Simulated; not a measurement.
Ac84+, configuration [He] 2s2 2p1.

All-electron calculation, non-relativistic Kohn-Sham, PBE, spin-polarised, spherical densities, point nucleus; open shells are filled with parallel spins first (spin-orbit coupling, left out, can overturn this in heavy ions); relativity is left out, which matters for an element this heavy. Program: a radial shooting solver on a logarithmic mesh with Libxc functionals.

Energy parts (eV):
total: -290741.82
kinetic: 290737.77
electron-nucleus: -587060.24
Hartree: 7848.93
exchange-correlation: -2268.28

Orbitals (lengths in bohr, moments of r in powers of bohr; r(max) is where P^2 peaks; r(90%) holds 90 % of the orbital's charge):
orbital  occ.  eigenvalue (eV)   r(max)      <r^2>  <1/r>  r(90%)
1s up       1        -104177.3  0.01127  0.0003836  88.59  0.0301
1s down     1        -104151.8  0.01127  0.0003834  88.61  0.0301
2s up       1        -25158.47  0.05979   0.005521  21.76   0.105
2s down     1        -25114.52  0.05983   0.005531  21.73   0.105
2p up       1        -24924.61  0.04604   0.003999  21.71  0.0924
2p down     0        -24870.22  0.04608   0.004008  21.69  0.0925
3s up       0        -11001.54   0.1509    0.02774  9.564   0.225
3s down     0        -10989.35   0.1510    0.02779  9.556   0.225
3p up       0        -10922.67   0.1395    0.02443  9.539   0.214
3p down     0        -10909.00   0.1396    0.02448  9.532   0.214

The highest occupied level is 2p up at -24925 eV. Summed over all electrons, <r^2> = 0.01582 bohr^2, which gives a Langevin (diamagnetic) susceptibility term of -0.0125 x 10^-6 cm^3/mol.

Run time: the calculation behind this took 0.05 s (wall time) on one thread (processor not recorded).
